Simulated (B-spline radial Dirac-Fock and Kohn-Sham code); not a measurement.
**Scattering functions of Ra¹⁴⁺**

System: radium as Ra¹⁴⁺, [Xe] 4f14 5d6.

Model: Dirac-Fock densities. Program: a B-spline atomic structure program. f₀ is the Fourier transform of the spherical electron density, S the Waller-Hartree incoherent function, and s = sin θ/λ. The electron scattering factor follows from the Mott-Bethe formula f_e = 0.023934 Å⁻¹·(Z − f₀)/s².

| s (Å⁻¹) | f₀ | S | f_e (Å) |
| --- | --- | --- | --- |
| 0 | 74.000 | 0.000 | – |
| 0.06 | 73.559 | 0.379 | 96.012 |
| 0.07 | 73.401 | 0.513 | 71.311 |
| 0.09 | 73.015 | 0.838 | 44.278 |
| 0.11 | 72.539 | 1.234 | 30.582 |
| 0.14 | 71.665 | 1.947 | 19.947 |
| 0.18 | 70.228 | 3.081 | 13.128 |
| 0.22 | 68.521 | 4.370 | 9.632 |
| 0.28 | 65.569 | 6.473 | 6.848 |
| 0.35 | 61.744 | 9.014 | 5.130 |
| 0.44 | 56.627 | 12.227 | 3.879 |
| 0.55 | 50.641 | 15.977 | 2.956 |
| 0.69 | 44.039 | 20.463 | 2.210 |
| 0.87 | 37.327 | 25.602 | 1.602 |
| 1.1 | 30.776 | 30.914 | 1.132 |
| 1.38 | 24.640 | 36.053 | 0.796 |
| 1.74 | 19.140 | 41.624 | 0.544 |
| 2.19 | 15.296 | 47.519 | 0.363 |
| 2.75 | 12.632 | 53.218 | 0.239 |
| 3.46 | 9.860 | 58.050 | 0.156 |
| 4.36 | 7.079 | 61.964 | 0.102 |
| 5.48 | 5.283 | 65.196 | 0.066 |
| 6.89 | 4.279 | 67.843 | 0.042 |

f₀ starts at the number of electrons, 74, and has fallen to half at s ≈ 0.88 Å⁻¹. The sum of ⟨r²⟩ over the electrons is 16.75 bohr². For an ion f_e diverges as s goes to zero, because of the net charge.

Values without a named source are computed, but for edge energies of neutral atoms, which are taken from tables.
